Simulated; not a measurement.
Reaction (isomerisation): `C=C[SiH]([SiH3])Cl` → `ClC1C[SiH2][SiH2]1`

Isolated molecules relaxed with PBE0-D4/def2-TZVP; ΔE leaves out vibrations. CCSD(T)/CBS adds triple-zeta CCSD(T) − MP2 to the extrapolated MP2 energy (def2 sets, frozen cores). DFT in def2-TZVPP. B3LYP here is the variant with VWN-RPA as its local correlation; programs differ in this. One conformer a species, not always the lowest.

```json
{"level": "LDA (SPW92)", "ΔE (kJ/mol)": "83.7"}
{"level": "B3LYP-D4", "ΔE (kJ/mol)": "137.6"}
{"level": "revPBE", "ΔE (kJ/mol)": "128.0"}
{"level": "r2SCAN", "ΔE (kJ/mol)": "124.2"}
{"level": "r2SCANh", "ΔE (kJ/mol)": "122.9"}
{"level": "BHLYP", "ΔE (kJ/mol)": "144.3"}
{"level": "CCSD/def2-SVP", "ΔE (kJ/mol)": "125.2"}
{"level": "MP2/CBS(def2)", "ΔE (kJ/mol)": "118.7"}
```

Question: What does CCSD(T)/CBS give? (Estimate.)

Answer: Computed: +126.6 kJ/mol. The listed levels differ from it by -42.9, 11.0, 1.4, -2.4, -3.7, 17.7, -1.4, -7.9 kJ/mol.

Question: What do rigid-rotor, harmonic-oscillator terms from PBE0-D4/def2-TZVP frequencies (298.15 K, 1 bar) make of the CCSD(T)/CBS value? (Best estimate.)

Answer: the program gave: ΔZPE = +4.2 kJ/mol, ΔH = +126.7 kJ/mol, ΔS = -40 J/(mol·K), ΔG = +138.5 kJ/mol.

Largest T1 diagnostic among the species: 0.012.

In def2-TZVPP, CCSD(T) changes the Hartree–Fock value by −42.2 kJ/mol (the triples alone add −4.4 kJ/mol) and MP2 changes it by −50.2 kJ/mol. The D4 term adds −7.3 kJ/mol with B3LYP and −3.2 kJ/mol with PBE0; it sums over pairs of atoms, weighted by their polarisabilities, and B3LYP, whose exchange is more repulsive, gets the larger term. From r2SCAN to r2SCAN0 (25 % exact exchange), in def2-TZVPP and without D4, ΔE moves by −3.4 kJ/mol.

CCSD(T)/CBS has its own doubt, a few kJ/mol and more with outer-core shells, so smaller differences from it don't rank the levels.

Wall-clock times of runs on species here (12 atoms): PBE0-D4/def2-TZVPP single point (2 runs), 2.8 to 4.1 s each; CCSD(T)/def2-SVP single point (2 runs), 3.7 to 5.5 s each; B3LYP-D4/def2-TZVPP single point (2 runs), 4.4 to 6.5 s each; PBE0-D4/def2-TZVP relaxation (2 runs), 27 to 28 s each; CCSD(T)/def2-TZVPP single point (2 runs), 1.9 to 3.2 min each; PBE0-D4/def2-TZVP vibrational analysis (2 runs), 2.4 to 3.6 min each. They ran on 4 threads of Arm Neoverse V2 or Intel Xeon Platinum 8581C. The hosts were shared, so the times are rough. The program was a development build.
